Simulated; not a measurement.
`C[SiH2]C(C)S` and `CCC(C)S` differ in one atom or group.

PBE0-D4/def2-TZVP geometries, multiplicity 1. Each molecule was computed in one conformer, which needn't be the lowest.

| property | `C[SiH2]C(C)S` |
| --- | --- |
| HOMO–LUMO gap (B3LYP/def2-TZVPP) / eV | 6.47 |
| HOMO energy (ωB97M-V/def2-TZVPP) / eV | -8.88 |
| size of the dipole moment (ωB97M-V/def2-TZVPP) / D | 0.97 |
| size of the dipole moment (B3LYP/def2-TZVPP) / D | 0.98 |
| HOMO–LUMO gap (ωB97M-V/def2-TZVPP) / eV | 10.90 |
| LUMO energy (ωB97M-V/def2-TZVPP) / eV | 2.02 |

(1) Give the same properties after the change, and the shifts. (An estimate is asked.)

## Answers

(1) The program gave:
```csv
property,`CCC(C)S`,shift
HOMO–LUMO gap (B3LYP/def2-TZVPP) / eV,6.81,0.34
HOMO energy (ωB97M-V/def2-TZVPP) / eV,-8.98,-0.10
size of the dipole moment (ωB97M-V/def2-TZVPP) / D,1.65,0.68
size of the dipole moment (B3LYP/def2-TZVPP) / D,1.66,0.68
HOMO–LUMO gap (ωB97M-V/def2-TZVPP) / eV,11.26,0.36
LUMO energy (ωB97M-V/def2-TZVPP) / eV,2.28,0.26
```

With PBE0 the HOMO falls by 0.06 eV and the LUMO rises by 0.34 eV, so the gap widens by about 0.40 eV. PBE moves the HOMO by -0.03 eV and ωB97M-V by -0.10 eV. Dipoles are sizes alone; their direction can turn.

B3LYP here is the variant with VWN-RPA as its local correlation; programs differ in this.

Positive LUMOs are unbound, so they and the gaps depend on the basis.

Wall-clock times of runs on species here (15 atoms): PBE0-D4/def2-TZVPP single point (2 runs), 2.9 to 3.7 s each on 2 to 4 threads, plus one NVIDIA H100 GPU for one of the runs; PBE0-D4/def2-TZVP vibrational analysis, 4.3 min on 4 threads. They ran on AMD EPYC 7R13 or Intel Xeon. The hosts and some GPUs were shared, and the program was a development build.
